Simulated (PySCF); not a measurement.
Sn(Me)2(OH)(NMe2) (C₄H₁₃NOSn), SMILES C[N](C)[Sn]([CH3])([CH3])[OH]. The structure is a stationary point at B3LYP-D3(BJ)/def2-SVP. The def2 effective core potentials stand for the cores of Sn; spin–orbit coupling is left out. Other conformers were not sampled.

Computed equilibrium geometry at B3LYP-D3(BJ)/def2-SVP (PySCF confirms it by a frequency run) as a Z-matrix (one conformer of several):
```
Sn
O 1 2.0173
H 2 0.9666 1 112.83
N 1 2.0525 2 111.25 3 54.47
C 4 1.4440 1 120.77 2 -83.38
H 5 1.1021 4 110.98 1 -29.52
H 5 1.1092 6 106.96 4 121.19
H 5 1.1137 6 107.43 7 113.89
C 4 1.4453 5 113.70 6 178.58
H 9 1.1021 4 110.85 5 -178.70
H 9 1.1091 10 107.15 4 -121.20
H 9 1.1126 10 107.24 11 -114.24
C 1 2.1489 2 101.80 3 169.79
H 13 1.0987 1 108.60 2 -28.38
H 13 1.0990 14 109.87 1 120.23
H 13 1.0991 14 109.18 15 119.92
C 1 2.1599 2 109.64 3 -63.63
H 17 1.0992 1 109.19 2 -71.96
H 17 1.0992 18 109.00 1 -120.56
H 17 1.0994 18 109.39 19 -119.46
```
